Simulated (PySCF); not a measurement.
A side-by-side comparison of computed properties.

First species: C6H10FO2P.
InChI=1S/C6H10FO2P/c1-5-6(7)10(5,9)4-2-3-8/h8H,2-4H2,1H3/t10-/m0/s1

Second species: C₄H₁₀F₂OSi.
SMILES with atom numbers: `[CH3:1][O:2][SiH2:3][C@@H:4]([CH3:5])[CH:6]([F:7])[F:8]` (hydrogens: H9, H10, H11 on C1; H12, H13 on Si3; H14 on C4; H15, H16, H17 on C5; H18 on C6)

Structure used (GFN2-xTB), in Å, numbered top down from 1:
```xyz
18
C4H10F2OSi angstrom
C      3.0523   -0.4454   -0.0852
O      1.6788   -0.3469   -0.3167
Si     0.6299    0.6591    0.3923
C     -1.0020    0.1393   -0.4332
C     -1.3547   -1.3276   -0.2001
C     -2.1044    1.0135    0.1032
F     -1.8077    2.3344   -0.0251
F     -3.2673    0.8411   -0.5823
H      3.4578   -1.1933   -0.7667
H      3.2462   -0.7485    0.9454
H      3.5446    0.5120   -0.2645
H      0.5520    0.4298    1.8427
H      0.9587    2.0634    0.1516
H     -0.9493    0.3221   -1.5101
H     -1.4435   -1.5366    0.8645
H     -0.5763   -1.9623   -0.6131
H     -2.2997   -1.5791   -0.6797
H     -2.3241    0.8313    1.1654
```

Levels: PBE0/pcSseg-1 for dipole moment, HOMO energy, LUMO energy and HOMO–LUMO gap; GFN2-xTB for rotational constant A and rotational constant C. Geometries: GFN2-xTB. Each species is one conformer at its optimised geometry, gas phase, non-relativistic unless stated; the electronic structure was computed with PySCF and density fitting.

The conformers computed, where there is a choice (atom-mapped SMILES and torsion angles):
- `[CH3:1][C:2]1=[C:3]([F:4])[P@:5]1(=[O:6])[CH2:7][CH2:8][CH2:9][OH:10]`: C3–P5–C7–C8 121°, P5–C7–C8–C9 -57°, C7–C8–C9–O10 51°, H–O10–C9–C8 76°
- `[CH3:1][O:2][SiH2:3][C@@H:4]([CH3:5])[CH:6]([F:7])[F:8]`: C1–O2–Si3–C4 -179°, O2–Si3–C4–C5 59°, Si3–C4–C6–F7 53°

(1) Which has the higher dipole moment?

(2) Which has the higher HOMO energy?

(3) Which of the two has the higher LUMO energy, and by how much?

(4) Which has the higher rotational constant C?

(5) Which has the higher rotational constant A?

(6) Which has the higher HOMO–LUMO gap?

Results:

(1) The first: 3.94 D against 2.99 D, a difference of 0.95 D.

(2) The first: -7.23 eV against -8.30 eV, a difference of 1.07 eV.

(3) The second: 0.52 eV against 0.39 eV, a difference of 0.13 eV.

(4) The second: 0.721 GHz against 0.713 GHz, a difference of 0.008 GHz.

(5) The second: 3.519 GHz against 1.798 GHz, a difference of 1.721 GHz.

(6) The second: 8.82 eV against 7.62 eV, a difference of 1.20 eV.

On the first: A dipole of 3.94 D is allowed in C1, and pure rotational transitions are dipole-allowed. The dipole equals about 13.1 × 10⁻³⁰ C·m (1 D = 3.33564 × 10⁻³⁰ C·m).

On the second: The dipole equals about 10.0 × 10⁻³⁰ C·m (1 D = 3.33564 × 10⁻³⁰ C·m).

Of two timed runs behind this (PBE0/pcSseg-1 NMR shielding; inputs of 18 to 20 atoms), the shorter needed 41 s of wall time and the longer 60 s, on one thread of Arm Neoverse V1. The hosts were shared with other jobs, which can slow a run.
